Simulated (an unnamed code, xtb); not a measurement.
One start, two levels: H6S2Si2, drawn as [SiH3][SiH](S)S.

```xyz
10

S      1.9124    -1.2042     0.7894
S     -1.5552    -1.7010     0.6470
Si    -0.1580     1.3020    -0.6941
Si     0.1430    -0.8884    -0.3836
H      1.4001    -0.4488     1.8605
H     -1.3629    -0.8446     1.7471
H     -0.3058     1.9592     0.6128
H      1.0064     1.8597    -1.3975
H     -1.3716     1.5190    -1.4951
H      0.2917    -1.5530    -1.6866
```
Charge 0, spin multiplicity 1.

With GFN2-xTB as run in xtb 6.7.1 the first stationary point (with one soft imaginary mode, at 21i cm⁻¹, so not a confirmed minimum) lies 7.09 kcal/mol below the start; the intended bonds are there; point group Cs.

Problem. What does PBE0/def2-TZVP, restricted as run in the unnamed code give from the same start?

Solution. The same connectivity: the first stationary point (minimum) lies 5.66 kcal/mol below the start; the intended bonds are there; point group Cs.
Bond lengths (Å): S1–Si4 2.144, S1–H5 1.344, S2–Si4 2.144, S2–H6 1.344, Si3–Si4 2.338, Si3–H7 1.490, Si3–H8 1.486, Si3–H9 1.486, Si4–H10 1.484; angles (°): Si4–S1–H5 94.9, Si4–S2–H6 94.9, Si4–Si3–H7 107.6, Si4–Si3–H8 110.9, Si4–Si3–H9 110.9, H7–Si3–H8 108.8, H7–Si3–H9 108.8, H8–Si3–H9 109.8, S1–Si4–S2 115.8, S1–Si4–Si3 110.0, S1–Si4–H10 103.7, S2–Si4–Si3 110.0, S2–Si4–H10 103.7, Si3–Si4–H10 113.5. PBE0: Another start of this set ends 13.2 kcal/mol lower at this level ([SiH3]S[SiH2]S; C1). Bonds are judged by distance (1.2 times the sum of covalent radii, 1.32 for bridging hydrogen, 1.5 where pieces are held stiffly; atoms across a flat four-ring of two O, N, S or halogen bridges, and doubly bridged s-block atoms, are not joined).
